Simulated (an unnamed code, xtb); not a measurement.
One start relaxed at several levels (xtb for GFN2-xTB, else the unnamed code in def2-TZVP; the unnamed code runs restricted): C2H11NSi2 (intended: SMILES C[SiH2]NC[SiH3]), flat 2D drawing with 0.05 A of noise.

```xyz
16

C     -0.6552     2.3341    -1.9370
Si     0.1934     1.0442    -1.1013
N      1.1776    -0.1916    -0.3311
C      0.3672    -1.0942     1.0103
Si    -0.4249    -2.2050     2.1574
H      0.1935     2.6036    -2.5046
H     -1.5150     2.1264    -1.3181
H     -1.2141     3.1316    -2.4355
H      1.4679     1.4707    -1.9807
H     -0.9334     0.6624    -0.2534
H      2.1997    -0.3911    -0.6403
H     -0.5407    -0.5739     0.6968
H      1.3736    -1.7554     1.0427
H     -1.5616    -1.3343     1.9721
H      0.9486    -2.8580     2.3487
H     -1.0767    -2.9694     3.2742
```
Charge 0, spin multiplicity 1.

Bonds are judged by distance (1.2 times the sum of covalent radii, 1.32 for bridging hydrogen, 1.5 where pieces are held stiffly; atoms across a flat four-ring of two O, N, S or halogen bridges, and doubly bridged s-block atoms, are not joined).

```json
[
 {"level": "GFN2-xTB", "first stationary point": "minimum", "lowering from it (kcal/mol)": "0.0", "final structure": "same bonds", "point group": "C1", "C–N bonds (Å)": "1.450", "C–Si bonds (Å)": "1.892 to 1.906", "N–Si bonds (Å)": "1.716", "lowest mode (cm⁻¹)": "49", "rough cost (core-s, shared machine)": "-"},
 {"level": "PBE", "first stationary point": "minimum", "lowering from it (kcal/mol)": "0.0", "final structure": "same bonds", "point group": "C1", "C–N bonds (Å)": "1.466", "C–Si bonds (Å)": "1.876 to 1.899", "N–Si bonds (Å)": "1.740", "lowest mode (cm⁻¹)": "51", "rough cost (core-s, shared machine)": "700"},
 {"level": "PBE0", "first stationary point": "minimum", "lowering from it (kcal/mol)": "0.0", "final structure": "same bonds", "point group": "C1", "C–N bonds (Å)": "1.455", "C–Si bonds (Å)": "1.865 to 1.886", "N–Si bonds (Å)": "1.725", "lowest mode (cm⁻¹)": "52", "rough cost (core-s, shared machine)": "1000"}
]
```

GFN2-xTB: Another start of this set ends 0.24 kcal/mol lower at this level (same bonds; that end against this one: another conformation, Si–C–N–Si torsions 93° against 151°; C1).
